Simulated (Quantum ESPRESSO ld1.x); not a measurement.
The numbers below are computed, except where a source is named.
Species: W18+. Configuration: [Kr] 4d10 4f10. Code: ld1.x of Quantum ESPRESSO 7.5. Model: scalar-relativistic Kohn-Sham, LDA (Slater exchange, VWN5 correlation), spin-polarised, spherical densities, point nucleus; open shells are filled with parallel spins first.

Normalised radial functions P(r) = r R(r), r in bohr:

r,4s down,4d up,4f down
0.001266,0.1869,0.0000,0.0000
0.001622,0.2232,0.0001,0.0000
0.002095,0.2656,0.0001,0.0000
0.002685,0.3105,0.0003,0.0000
0.003441,0.3572,0.0005,0.0000
0.004409,0.4020,0.0011,0.0000
0.005696,0.4399,0.0021,0.0000
0.007299,0.4593,0.0041,0.0000
0.009353,0.4494,0.0079,0.0001
0.01199,0.3951,0.0151,0.0002
0.01536,0.2813,0.0284,0.0005
0.01984,0.0914,0.0536,0.0012
0.02542,-0.1561,0.0964,0.0028
0.03258,-0.4300,0.1677,0.0067
0.04175,-0.6539,0.2787,0.0152
0.05393,-0.7138,0.4430,0.0344
0.06911,-0.4955,0.6417,0.0724
0.08856,0.0136,0.8376,0.1442
0.1135,0.6474,0.9433,0.2692
0.1466,1.0487,0.8281,0.4724
0.1879,0.8099,0.4010,0.7428
0.2407,-0.0901,-0.3044,1.0505
0.3085,-1.1779,-1.0634,1.3159
0.3985,-1.7736,-1.5509,1.4390
0.5107,-1.5591,-1.5276,1.3483
0.6544,-0.9162,-1.1097,1.0707
0.8386,-0.3568,-0.5881,0.6963
1.083,-0.0815,-0.2063,0.3389
1.388,-0.0107,-0.0464,0.1179
1.779,-0.0007,-0.0057,0.0257

4s down: eigenvalue -988.37 eV, 3 radial nodes at r = 0.0219, 0.0881, 0.236 bohr, <r> = 0.444 bohr, 90 % of the charge inside 0.635 bohr. 4d up: eigenvalue -657.14 eV, 1 radial node at r = 0.218 bohr, <r> = 0.491 bohr, 90 % of the charge inside 0.728 bohr. 4f down: eigenvalue -441.42 eV, 0 radial nodes, <r> = 0.513 bohr, 90 % of the charge inside 0.803 bohr.

Run time: the run behind this took 0.84 s (wall time) on one thread (processor not recorded).
